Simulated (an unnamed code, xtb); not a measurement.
One start, two levels: Ga2(CH3)2, start arrangement: one intended bridge.

```xyz
10

Ga    -0.7510    -1.8980    -1.4744
Ga     0.0030    -0.2997     0.2080
C      0.5876     0.1004     2.0642
H      0.5838    -0.8168     2.6539
H      1.5985     0.5154     2.0472
H     -0.0973     0.8231     2.5149
C     -0.4667     0.1932    -1.8192
H     -0.1684     1.1339    -1.3564
H      0.2003    -0.0290    -2.6521
H     -1.4896     0.2776    -2.1860
```
Charge 0, spin multiplicity 1.

With GFN2-xTB (xtb) the first stationary point (saddle of order 1 or more (84i, 19i cm⁻¹; values under 20i may be noise); Cs, probably held by the symmetry of the start) lies 61.2 kcal/mol below the start; after following the imaginary mode down by a further 0.70 kcal/mol, it ends as a complex of CH3Ga + CH3Ga (closest contact Ga1···Ga2 3.2 Å); point group C1.

**Question.** What does PBE0-D3(BJ)/def2-TZVP, restricted in the unnamed code give from the same start?

**Answer.** A different structure: the first stationary point (probably a shallow saddle point (47i cm⁻¹; another run reaches a lower structure with the same bonds); Cs, probably held by the symmetry of the start) lies 42.0 kcal/mol below the start; there the bridge has already opened (Ga1–C7 broken), leaving both methyl groups on Ga2; after following the imaginary mode, a methyl rotation, down by a further 0.09 kcal/mol, it ends as a molecule with a planar Ga2C2 skeleton, 9 bonds (2 C with 4 neighbours, 1 Ga with 1 neighbour, 1 Ga with 3 neighbours), SMILES [CH3][Ga]([CH3])[Ga]; point group C2.
Distances (Å): Ga1–Ga2 2.702, Ga2–C3 2.002, Ga2–C7 2.002, C3–H4 1.091, C3–H5 1.096, C3–H6 1.095, C7–H8 1.095, C7–H9 1.091, C7–H10 1.096; angles (°): Ga1–Ga2–C3 124.9, Ga1–Ga2–C7 125.0, C3–Ga2–C7 110.1, Ga2–C3–H4 114.3, Ga2–C3–H5 108.6, Ga2–C3–H6 110.1, H4–C3–H5 108.0, H4–C3–H6 108.7, H5–C3–H6 106.8, Ga2–C7–H8 110.0, Ga2–C7–H9 114.4, Ga2–C7–H10 108.6, H8–C7–H9 108.7, H8–C7–H10 106.8 (the first ones only).  Bonds are judged by distance (1.2 times the sum of covalent radii, 1.32 for bridging hydrogen, 1.5 where pieces are held stiffly; atoms across a flat four-ring of two O, N, S or halogen bridges, and doubly bridged s-block atoms, are not joined).
